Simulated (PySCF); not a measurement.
# Computed structure and properties of Tb(CN)3

System: Tb(CN)3 (singlet in the valence; each metal's 4f electrons, 8 of them, lie in its core potential, out of spins and levels); start: template (D3h). Method: PySCF 2.14.0, RKS PBE0, Tb lcecp-1-SVP with ECP54, C def2-SVP, N def2-SVP; non-relativistic Hamiltonian with scalar-relativistic core potentials where named; density fitting; no spin-orbit coupling.

Input of the relaxation:

```python
mol = gto.M(atom='''
Tb     0.00000    -0.00000    -0.00000
C      2.45098     0.00001    -0.00000
N      3.62101     0.00002    -0.00000
C     -1.22550     2.12261     0.00000
N     -1.81052     3.13588     0.00000
C     -1.22548    -2.12262    -0.00000
N     -1.81049    -3.13590    -0.00000''',
    basis={'Tb': 'lcecp-1-SVP', 'C': 'def2-SVP', 'N': 'def2-SVP'},
    ecp={'Tb': 'lcecp-1-SVP'},
    charge=0, spin=0)
mf = dft.RKS(mol, xc='PBE0')
mf.grids.atom_grid = (50, 194)  # f atoms: unpruned, at least (60, 302)
mf = mf.density_fit()  # fitting sets: Tb AutoAux, C def2-universal-JKFIT, N def2-universal-JKFIT
mf.conv_tol = 1e-08; mf.max_cycle = 55
mf.kernel(dm0)  # dm0: converged density of the start geometry
# quasi-Newton relaxation in Cartesian coordinates to a largest gradient under 0.00045 Eh/bohr, steps kept in the point group
```

Run from Python with OMP_NUM_THREADS=2; the lines above give its settings. Where DIIS fails, smearing, a level shift and second-order steps follow.
It took 29 s on 2 threads of Arm Neoverse V1, with other jobs on the host, from the converged density of the start.

Course of the relaxation:

```json
{"step": "0", "energy above end (eV)": "0.1413", "largest force component within the symmetry (eV/Å)": "0.498"}
{"step": "1", "energy above end (eV)": "0.0450", "largest force component within the symmetry (eV/Å)": "0.680"}
{"step": "2", "energy above end (eV)": "0.0095", "largest force component within the symmetry (eV/Å)": "0.876"}
{"step": "3", "energy above end (eV)": "0.0008", "largest force component within the symmetry (eV/Å)": "0.249"}
{"step": "4", "energy above end (eV)": "0.0000", "largest force component within the symmetry (eV/Å)": "0.024"}
{"step": "5", "energy above end (eV)": "0.0000", "largest force component within the symmetry (eV/Å)": "0.003"}
```

Relaxed geometry (D3h):

```xyz
7

Tb    0.0000    0.0000    0.0000
C     2.3578    0.0000    0.0000
N     3.5244    0.0000    0.0000
C    -1.1789    2.0419    0.0000
N    -1.7622    3.0522    0.0000
C    -1.1789   -2.0419    0.0000
N    -1.7622   -3.0522    0.0000
```

```csv
contact,Å
Tb1–C2 (CN),2.358
Tb1–C4 (CN),2.358
Tb1–C6 (CN),2.358
```

On the finer grid (75, 302):

```
HOMO                                                          : -9.84 eV
LUMO                                                          : -3.75 eV
Dipole about the centre of mass                               : 0.00 D
Set of Mulliken populations of Tb1 outside the core potential : s 2.28, p 6.24, d 1.02, f 0.03
D3(BJ) dispersion energy (not in the energies)                : -0.151 eV
```

```
atom  Mulliken (e)  Löwdin (e)  spin (e)
 Tb1          1.42        0.89      0.00
  C2         -0.38       -0.28      0.00
  N3         -0.09       -0.01      0.00
  C4         -0.38       -0.28      0.00
  N5         -0.09       -0.01      0.00
  C6         -0.38       -0.28      0.00
  N7         -0.09       -0.01      0.00
```

The 4f levels lie in the core potential and are missing. Their spin isn't counted.

On the grid (50, 194), as all that follows. Harmonic modes: a minimum within the noise of the softest modes; lowest -15 cm⁻¹ (negative: unstable), highest 2285 cm⁻¹, zero-point energy 0.557 eV.

Taking off one CN (charge -1, singlet; the rest: singlet) in vacuum, both parts rigid, costs 8.89 eV; the small basis without counterpoise inflates it. Most of it is the attraction of opposite charges; other ways to part are cheaper, and one spin state was tried for the rest.

Rigid scan of CN along the line from its metal:

| distance to C2 (Å) | energy (eV) |
| --- | --- |
| 2.06 | 0.706 |
| 2.16 | 0.277 |
| 2.26 | 0.061 |
| 2.36 | 0.000 |
| 2.46 | 0.048 |
| 2.56 | 0.173 |
| 2.76 | 0.560 |
| 3.06 | 1.281 |
| 3.46 | 2.230 |
| 3.96 | 3.208 |

One start shape was tried, so this needn't be the lowest isomer.

An lcecp potential fixes the number of 4f electrons, so in runs with it no electron can move into or out of that shell.
